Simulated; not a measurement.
Ideal-gas functions of GeH₄O₂S₂, SMILES `[OH][Ge]([OH])([SH])[SH]` at 298.15 K and 1 bar, from a frequency run at PBE0-D4/def2-TZVP.

Molar mass 172.77 g/mol, point group C2 (symmetry number 2), electronic degeneracy 1, moments of inertia 192.804, 306.383, 349.676 u Å². Harmonic wavenumbers (cm⁻¹, unscaled): 89, 102, 151, 170, 216, 218, 251, 277, 294, 399, 439, 713, 732, 757, 765, 922, 937, 2713, 2713, 3880, 3882.

Use S(trans) = R[1.5 ln M + 2.5 ln T − 1.1517]; rotational temperatures θ = 24.2544 K / I; S(rot) = R[ln(√π/σ · √(T³/θAθBθC)) + 1.5]; for each mode x = 1.438777 ν̃/T, S = R[x/(eˣ − 1) − ln(1 − e⁻ˣ)] and H = RT x/(eˣ − 1); 1 cm⁻¹ = 0.0119627 kJ/mol; R = 8.31446 J/(mol·K).

Problem. By hand: the entropy, in J/(mol·K).

Solution. Translation 173.1. Rotation: θ = 0.1258, 0.0792, 0.0694 K, giving 112.8. Vibration, mode by mode: 15.41, 14.29, 11.13, 10.19, 8.34, 8.27, 7.21, 6.49, 6.07, 4.04, 3.47, 1.22, 1.13, 1.03, 0.99, 0.54, 0.50, 0.00, 0.00, 0.00, 0.00, in all 100.3. Electronic 0.0. Sum 386.2 J/(mol·K).

Problem. By hand: H − E and G − E in kJ/mol, counted from the electronic energy.

Solution. Zero-point energy ½ × 20620 × 0.0119627 = 123.3; thermal vibration 16.4; translation, rotation and pV give 4 RT = 9.9. H − E = 149.6 kJ/mol, and G − E = 149.6 − 298.15 × 386.2/1000 = 34.5 kJ/mol.

Vibration gives 26 % of the entropy, 29.7 J/(mol·K) of it from the modes under 150 cm⁻¹: soft modes count most, and the harmonic formula is weakest for them. The sum counts one conformer and one mirror image; others add a mixing term.

Wall times of runs on this molecule (9 atoms): PBE0-D4/def2-TZVP relaxation, 39 s; PBE0-D4/def2-TZVP vibrational analysis, 2.2 min. They ran on 4 threads of Intel Xeon Platinum 8488C. The hosts were shared, so the times are rough. The program was a development build.
